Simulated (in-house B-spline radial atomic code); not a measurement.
Configurations of Md, with energies counted from [Rn] (5f5/2)6 (5f7/2)7 7s2. All numbers are computed (Dirac-Hartree-Fock, average of each configuration as written; Fermi nucleus of rms radius 5.89206 fm) with a radial B-spline atomic code at the basis-set limit, not measured. Energies include first-order Breit, QED and recoil terms.

Occupations are held fixed; configurations that lie above the ionisation limit could autoionise.

| configuration | E - E(ref) (eV) | highest orbital | its <r> (bohr) |
| --- | --- | --- | --- |
| [Rn] (5f5/2)5 (5f7/2)8 7s2 | 1.9706 | 7s1/2 | 4.081 |
| [Rn] (5f5/2)4 (5f7/2)8 7s2 (10d5/2)1 | 11.031 | 10d5/2 | 56.64 |
| [Xe] 4f14 5d10 (5f5/2)6 (5f7/2)7 6s2 (6p1/2)2 (6p3/2)3 7s2 9s1 | 25.065 | 9s1/2 | 19.17 |
| [Xe] 4f14 (5d3/2)4 (5d5/2)5 (5f5/2)5 (5f7/2)8 6s2 6p6 7s2 (11d3/2)1 | 151.71 | 11d3/2 | 76.52 |

Order these further configurations by energy, lowest first.
A. [Xe] 4f14 (5d3/2)4 (5d5/2)5 (5f5/2)6 (5f7/2)7 6s2 6p6 7s2 (9p3/2)1
B. [Rn] (5f5/2)6 (5f7/2)7 7s1 (7g9/2)1
C. [Xe] 4f14 (5d3/2)4 (5d5/2)5 (5f5/2)6 (5f7/2)7 6s2 6p6 7s2 (7d3/2)1
D. [Rn] (5f5/2)5 (5f7/2)7 7s2 (7g7/2)1

B (5.1198 eV), D (9.4226 eV), C (147.5 eV), A (148.01 eV).

Run times: 9 timed runs behind this needed 2.4 to 12 s of wall time each (median 8.2 s), on one thread (processor not recorded).
